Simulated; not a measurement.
Calculation: CAM-B3LYP-D3(BJ)/def2-SVP // B3LYP-D3(BJ)/def2-SVP. All species are isolated molecules in the gas phase. One relaxed conformer stands for a flexible species; it need not be the lowest.

Reference species: adamantane-like cage (HSi)3(methylSi)O6 (neutral, multiplicity 1).

| Property | Result |
|---|---|
| HOMO | -10.59 eV |
| LUMO | 2.23 eV |
| HOMO–LUMO gap | 12.82 eV |

After one change: the HOMO rises by 2.46 eV; the LUMO falls by 1.32 eV; the HOMO–LUMO gap falls by 3.78 eV.

### Question
Which change was made? The new species is one of these.
A. adamantane-like cage (HSi)3(phenylSi)O6
B. adamantane-like cage (HSi)3(2,2,2-trifluoroethylSi)O6
C. adamantane-like cage (HSi)3(benzylSi)O6
D. adamantane-like cage (HSi)3(n-butylSi)O6

### Answer
C, adamantane-like cage (HSi)3(benzylSi)O6
